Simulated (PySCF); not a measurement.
Species: RuCp(CO)2(SCN), C8H5NO2RuS (singlet state).
Cartesian coordinates in Å at the PBE0-D3(BJ)/def2-SVP level; atoms count from 1:
```xyz
18
C8H5NO2RuS angstrom
Ru    -0.0715    0.4500   -0.5109
C      0.7721   -0.7417    1.1873
C     -0.5967   -1.0969    1.0524
C     -1.3967    0.0590    1.2646
C     -0.5071    1.1500    1.5469
C      0.8274    0.6589    1.5031
H      1.6160   -1.4203    1.0739
H     -0.9590   -2.0852    0.7716
H     -2.4837    0.1007    1.2374
H     -0.8015    2.1741    1.7732
H      1.7293    1.2385    1.6946
C      1.4785    0.7405   -1.5138
O      2.4464    0.9165   -2.0935
C     -0.9444    1.8477   -1.3911
O     -1.4841    2.7306   -1.8786
S     -0.8192   -1.0871   -2.2071
C      0.2174   -2.3635   -1.8512
N      0.9205   -3.2548   -1.5809
```

The closed-shell ground state was solved at several levels (PySCF, density fitting, gas phase). Atoms past krypton carry effective core potentials; spin–orbit coupling is left out.

| level | basis functions | HOMO (eV) | LUMO (eV) | gap (eV) | dipole (D) |
| --- | --- | --- | --- | --- | --- |
| B3LYP/pcSseg-1 (def2-TZVP on Ru) | 276 | -6.35 | -2.22 | 4.13 | 6.91 |
| PBE0/def2-SVPD | 327 | -6.61 | -2.06 | 4.55 | 6.96 |

**Question.** What might PBE0/pcSseg-1 (def2-TZVP on Ru) (276 basis functions) give for the same quantities?

**Answer.** HOMO -6.59 eV, LUMO -2.03 eV, gap 4.56 eV, dipole 6.97 D.

**Question.** How far do the dipole and the HOMO energy spread over the levels?

**Answer.** The dipole runs from 6.91 to 6.97 D (mean 6.94 D) and the HOMO from -6.61 to -6.35 eV.

Wall-clock times with 18 atoms in the input: B3LYP/pcSseg-1 Ru:def2-TZVP NMR shielding, 4.6 min; PBE0/pcSseg-1 Ru:def2-TZVP NMR shielding, 6.1 min; TDDFT PBE0/def2-SVPD, 8.2 min. They ran on one thread of Intel Xeon at 2.5 GHz. The times give a sense of scale, and aren't a controlled comparison. The hosts were shared with other jobs, which can slow a run.
